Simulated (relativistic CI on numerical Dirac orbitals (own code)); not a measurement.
**Slater and spin-orbit integrals, Mt99+**

Computed by Dirac-Coulomb-Breit CI, separate exchange-only KLI orbitals for each configuration, model QED (radiative potential, 1s self-energy scaled to tabulated hydrogen-like ionisation energies), unscaled Slater integrals (own radial code, finite nucleus).

Slater integrals F^k, G^k are unscaled and averaged over j, outside the closed core 1s2; ζ comes from projecting the Hamiltonian with its Breit term on Σ l·s of the shell.

- 2s²2p⁵3s: ζ(2p) = 5.0838e+07, G^1(2p,3s) = 268340 cm⁻¹; <r>(2p) = 0.04086, <r^2>(2p) = 0.002104, <r>(3s) = 0.1042, <r^2>(3s) = 0.01259 (bohr units).
- 2s²2p⁵3p: ζ(2p) = 5.0849e+07, F^2(2p,3p) = 652180, G^0(2p,3p) = 300050, G^2(2p,3p) = 296270, ζ(3p) = 1.4432e+07 cm⁻¹; <r>(2p) = 0.04087, <r^2>(2p) = 0.002105, <r>(3p) = 0.108, <r^2>(3p) = 0.01373 (bohr units).
- 2s²2p⁵3d: ζ(2p) = 5.0894e+07, F^2(2p,3d) = 758990, G^1(2p,3d) = 687240, G^3(2p,3d) = 395560, ζ(3d) = 1.6591e+06 cm⁻¹; <r>(2p) = 0.04086, <r^2>(2p) = 0.002104, <r>(3d) = 0.09892, <r^2>(3d) = 0.01129 (bohr units).

Averages of the first 10 configurations, taken without configuration mixing, which lowers the lowest level and can move excited configurations by several eV; other configurations of the list can lie among them:

```tsv
Configuration	Parity	States	Average energy above the lowest level (eV)
2s²2p⁶	even	1	3.0
2s²2p⁵3s	odd	12	20610.4
2s²2p⁵3p	even	36	22674.9
2s²2p⁵3d	odd	60	24145.2
2s2p⁶3s	even	4	27817.9
2s²2p⁵4s	odd	12	29558.2
2s2p⁶3p	odd	12	29869.0
2s²2p⁵4p	even	36	30398.8
2s²2p⁴3s²	even	15	41433.0
2s²2p⁵4d	odd	60	30998.2
```

Run time: the run behind this took 0.78 s of wall time on one thread (processor not recorded).
